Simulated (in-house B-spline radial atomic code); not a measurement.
The outermost shell (largest non-relativistic mean radius) with and without relativity; Dirac values are averaged over j. Computed with a B-spline radial code for spherical atoms: non-relativistic Hartree-Fock and Dirac-Hartree-Fock, averages of the configuration (point nuclei without relativity, finite nuclei with it).

```tsv
ion	configuration	outermost shell	radius non-relativistic (bohr)	radius Dirac (bohr)	radius change (%)	level non-relativistic (eV)	level Dirac (eV)	spin-orbit splitting (eV)
Cl2+	[Ne] 3s2 3p3	3p	1.6115	1.6105	-0.05877	-37.906	-37.9	0.16353
Mn2+	[Ar] 3d5	3d	1.1216	1.1268	0.46312	-32.906	-32.683	0.12193
In2+	[Kr] 4d10 5s1	5s	2.5123	2.4198	-3.6847	-25.657	-26.755	-
Gd2+	[Xe] 4f7 5d1	5d	2.339	2.3957	2.4236	-19.837	-19.163	0.23529
Rn2+	[Xe] 4f14 5d10 6s2 6p4	6p	2.3275	2.2472	-3.4505	-28.838	-29.581	4.701
Fr2+	[Xe] 4f14 5d10 6s2 6p5	6p	2.2234	2.1466	-3.4554	-30.891	-31.722	5.5314
Cm2+	[Rn] 5f8	6p	1.8231	1.6931	-7.1346	-39.478	-44.039	12.64
```

Time and hardware: 14 timed runs behind this took 0.03 to 2.3 s of wall time each (median 0.51 s), on one thread (processor not recorded).
